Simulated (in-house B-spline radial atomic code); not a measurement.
Successive ionisation energies of mendelevium; each step leads to the configuration of the next row (after the last: [Ne] 3s2 3p1). NIST's values go from ground level to ground level; the uncertainty of those that are theory runs from under 0.1 % in few-electron ions to several per cent in heavy many-electron ones. Computed with an all-electron radial atomic-structure program (B-spline basis): non-relativistic Hartree-Fock, average of the configuration, point nuclei.

This level leaves out relativity, spin-orbit splitting included, which matters for heavy ions.

```json
{"ion": "Md81+", "configuration": "[Ar] 3d2", "ionisation energy (eV)": "11024.3", "tabulated value (eV)": "11350", "tabulated kind": "tabulated theory", "computed minus tabulated (eV)": "-326", "highest orbital": "3d", "largest mean radius (bohr)": "0.14559"}
{"ion": "Md82+", "configuration": "[Ar] 3d1", "ionisation energy (eV)": "11225.4", "tabulated value (eV)": "11560", "tabulated kind": "tabulated theory", "computed minus tabulated (eV)": "-335", "highest orbital": "3d", "largest mean radius (bohr)": "0.14508"}
{"ion": "Md83+", "configuration": "[Ne] 3s2 3p6", "ionisation energy (eV)": "?", "tabulated value (eV)": "?", "tabulated kind": "tabulated theory", "computed minus tabulated (eV)": "?", "highest orbital": "?", "largest mean radius (bohr)": "?"}
{"ion": "Md84+", "configuration": "[Ne] 3s2 3p5", "ionisation energy (eV)": "11923.0", "tabulated value (eV)": "12310", "tabulated kind": "tabulated theory", "computed minus tabulated (eV)": "-387", "highest orbital": "3p", "largest mean radius (bohr)": "0.1442"}
{"ion": "Md85+", "configuration": "[Ne] 3s2 3p4", "ionisation energy (eV)": "?", "tabulated value (eV)": "?", "tabulated kind": "tabulated theory", "computed minus tabulated (eV)": "?", "highest orbital": "?", "largest mean radius (bohr)": "?"}
{"ion": "Md86+", "configuration": "[Ne] 3s2 3p3", "ionisation energy (eV)": "12267.5", "tabulated value (eV)": "12680", "tabulated kind": "tabulated theory", "computed minus tabulated (eV)": "-412", "highest orbital": "3p", "largest mean radius (bohr)": "0.14345"}
{"ion": "Md87+", "configuration": "[Ne] 3s2 3p2", "ionisation energy (eV)": "12441.1", "tabulated value (eV)": "14560", "tabulated kind": "tabulated theory", "computed minus tabulated (eV)": "-2119", "highest orbital": "3p", "largest mean radius (bohr)": "0.14308"}
```

Problem. Fill in the row of Md83+.

Solution. ionisation energy (eV): 11752.0; tabulated value (eV): 12130; computed minus tabulated (eV): -378; highest orbital: 3p; largest mean radius (bohr): 0.14457.

Problem. Fill in the row of Md85+.

Solution. ionisation energy (eV): 12094.8; tabulated value (eV): 12500; computed minus tabulated (eV): -405; highest orbital: 3p; largest mean radius (bohr): 0.14382.

Cost: 8 timed runs behind this took 0.03 to 0.05 s of wall time each (median 0.04 s), on one thread (processor not recorded).
